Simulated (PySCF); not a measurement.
H4Al2F4N2, singlet, at a GFN2-xTB geometry (such geometries of metal compounds can be far from the true shape).

PySCF was given this input:
```python
from pyscf import gto, scf, dft

mol = gto.M(
    atom='''
Al    1.33960302   -0.03754370   -0.02290209
Al   -1.33960302    0.03754370    0.02290209
N     0.03897850    1.40301869   -0.02003304
H     0.04165688    2.00172129   -0.84482882
H     0.07019173    2.02423356    0.78734413
F     2.12685349   -0.03881342    1.41993496
F     2.07594863   -0.07897428   -1.49178681
N    -0.03897850   -1.40301869    0.02003304
H    -0.07019173   -2.02423356   -0.78734413
H    -0.04165688   -2.00172129    0.84482882
F    -2.07594863    0.07897428    1.49178681
F    -2.12685349    0.03881342   -1.41993496
''',
    basis='sto-3g',
    verbose=4,
)

mf = dft.RKS(mol)
mf.xc = 'b3lyp5'
mf = mf.density_fit(auxbasis='def2-universal-jkfit')
mf.kernel()
```

Q: What Mulliken (on the basis functions themselves) charges in atom order does DF-B3LYP5/STO-3G in PySCF give?

A: Al1 0.91, Al2 0.91, N3 -0.62, H4 0.18, H5 0.18, F6 -0.32, F7 -0.32, N8 -0.62, H9 0.18, H10 0.18, F11 -0.32, F12 -0.32

Q: Predict the number of basis functions from DF-B3LYP5/STO-3G.

A: 52

Q: Predict the dipole moment from DF-B3LYP5/STO-3G.

A: 0.00 D

Q: Predict the HOMO energy from DF-B3LYP5/STO-3G.

A: -3.12 eV

Q: Roughly what does it cost on one core?

A: around 11 core-seconds (rough).
